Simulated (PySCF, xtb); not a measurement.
C₃H₆FNSi, SMILES NC(F)=C=C[SiH3].

GFN2-xTB run with xtb at its own geometry gives an orbital gap of 3.17 eV and a dipole moment of 2.68 D.

The structure is a stationary point at PBE0-D3(BJ)/def2-SVP. The structure was generated by enumeration; whether it is a known compound was not checked. One conformer was computed; it need not be the lowest.

Q: What does PySCF with M06-2X/def2-TZVP give? (The exact figures need the calculation; the answer reports its results.)

A: gap 7.49 eV (levels -7.39 and 0.10 eV), dipole 2.36 D.
